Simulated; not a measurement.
Reactions of `C[CH2][Ge][O]C`.

Program: an electronic-structure code. Geometries: PBE0-D4/def2-TZVP. ΔE: electronic, gas phase. CCSD(T)/CBS is the MP2 limit (def2-TZVPP, def2-QZVPP) plus CCSD(T) − MP2 in def2-TZVPP, frozen cores. This one scheme is used for every species. Elements past krypton have def2 core potentials. For Br, Ge, Sn outer-core shells are correlated without core-valence functions, which leaves a few kJ/mol of doubt a bond. Scalar relativity is left out up to krypton. Each species was taken in one conformer, which may not be the lowest.

Question: Order these by ΔE at CCSD(T)/CBS, lowest first. (Estimate.)
A. `C[CH2][Ge][O]C` + CH₃SH → `C[O][Ge][SH]` + `CCC`
B. `C[CH2][Ge][O]C` + `O[SiH2]S[SiH3]` → `C[CH2][Ge][OH]` + `CO[SiH2]S[SiH3]`
C. `C[CH2][Ge][O]C` + `N#C[SiH](C#N)C#N` → `C[CH2][GeH]` + `CO[Si](C#N)(C#N)C#N`
D. `C[CH2][Ge][O]C` + `NC1=CS1` → `C[O][Ge][NH2]` + `CCC1=CS1`
E. `C[CH2][Ge][O]C` + `[CH3][SnH]([F])[SH]` → `C[CH2][Ge][F]` + `C[O][SnH]([CH3])[SH]`
F. `C[CH2][Ge][O]C` + `[NH2][Al]([F])[O][SiH3]` → `C[CH2][Ge][NH2]` + `C[O][Al]([F])[O][SiH3]`
G. `C[CH2][Ge][O]C` + `C[CH2][AlH][Br]` → `C[CH2][Ge][CH2]C` + `C[O][AlH][Br]`
H. `C[CH2][Ge][O]C` + `FCS` → `C[O][Ge][F]` + `CCCS`

Answer: H (-47.7 kcal/mol), A (-30.7 kcal/mol), D (-28.3 kcal/mol), G (-7.7 kcal/mol), F (-4.3 kcal/mol), C (-1.9 kcal/mol), B (+0.8 kcal/mol), E (+4.2 kcal/mol).

Largest T1 diagnostic: 0.015, for `C[O][Ge][F]`.

Wall times of runs on species here (6 to 15 atoms): PBE0-D4/def2-TZVPP single point (25 runs), 0.35 to 20 s each on 2 to 4 threads, plus one NVIDIA H100 GPU for 5 of the runs; PBE0-D4/def2-TZVP vibrational analysis (20 runs), 7.5 s to 3.7 min each on 2 to 4 threads, plus one NVIDIA H100 GPU for 3 of the runs. They ran on various AMD EPYC, Arm Neoverse and Intel Xeon processors (where recorded). Some hosts and some GPUs were shared, and the program was a development build.
